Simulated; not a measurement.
Two isomers of C2H6OSi: A = `C[SiH]1CO1`, B = `C[SiH2]C=O`.

Calculated with an electronic-structure code (gas phase, PBE0-D4/def2-TZVP geometries, no zero-point term in ΔE). CCSD(T)/CBS adds triple-zeta CCSD(T) − MP2 to the extrapolated MP2 energy (def2 sets, frozen cores). DFT in def2-TZVPP. Each species was taken in one conformer, which may not be the lowest.

A:

Z-matrix (Å, degrees):
```
C
Si 1 1.851
H 1 1.093 2 110.9
H 1 1.091 2 110.4 3 -120.6
H 1 1.093 2 110.4 3 119.4
C 2 1.805 1 123.8 3 104.5
O 2 1.662 1 117.9 3 163.5
H 2 1.482 1 113.3 3 -56.8
H 6 1.089 2 122.0 1 0.9
H 6 1.088 2 122.5 1 -160.7
```

B:

```xyz
10

C    -0.328    1.018   -0.971
Si   -0.409    0.042    0.610
C     0.897   -1.372    0.563
O     1.623   -1.543   -0.385
H    -0.524    0.369   -1.827
H     0.666    1.450   -1.099
H    -1.062    1.827   -0.973
H    -1.736   -0.601    0.824
H    -0.110    0.868    1.814
H     0.984   -2.056    1.443
```

Problem. Which is lower in electronic energy at CCSD(T)/CBS, and by how much? (Estimate.)

Solution. Computed: A, by 8.7 kcal/mol.

Problem. Give E(B) − E(A) in kcal/mol with r2SCAN-D4, ωB97M-V, CCSD(T)/def2-TZVPP, CCSD(T)/def2-SVP, HF/def2-TZVPP, PBE-D4, B2PLYP. (An estimate is asked.)

Solution. The calculation gave: r2SCAN-D4 10.0, ωB97M-V 8.7, CCSD(T)/def2-TZVPP 7.4, CCSD(T)/def2-SVP -1.3, HF/def2-TZVPP 1.6, PBE-D4 8.2, B2PLYP 7.2. The order is the other way round with CCSD(T)/def2-SVP.

Problem. Does the order hold for the free energy at 298.15 K (harmonic terms from PBE0-D4)? (Estimate.)

Solution. The calculation gave: Yes: G(B) − G(A) = +4.9 kcal/mol, for one conformer each.

Largest T1 diagnostic: 0.014.

In def2-TZVPP, CCSD(T) changes the Hartree–Fock value by +5.8 kcal/mol (the triples alone add +0.2 kcal/mol) and MP2 changes it by +8.7 kcal/mol. Leaving LDA and LC-ωPBE aside and taking each functional with its dispersion term where it has one, the values, not all of them listed here, spread over 6.2 kcal/mol, from BLYP-D4 to r2SCAN0-D4. LDA lies +5.3 kcal/mol from PBE without D4.

Wall times of runs on species here (10 atoms): BLYP-D4/def2-TZVPP single point (2 runs), 2.4 to 2.5 s each; LC-wPBE/def2-TZVPP single point (2 runs), 3 to 3.1 s each; CCSD(T)/def2-SVP single point (2 runs), 3.5 to 3.8 s each; B97M-V/def2-TZVPP single point (2 runs), 12 to 13 s each; PBE0-D4/def2-TZVP relaxation (2 runs), 23 to 38 s each; PBE0-D4/def2-TZVP vibrational analysis (2 runs), 2.3 to 2.4 min each. They ran on 2 threads of Arm Neoverse V2. The hosts were shared, and the program was a development build.
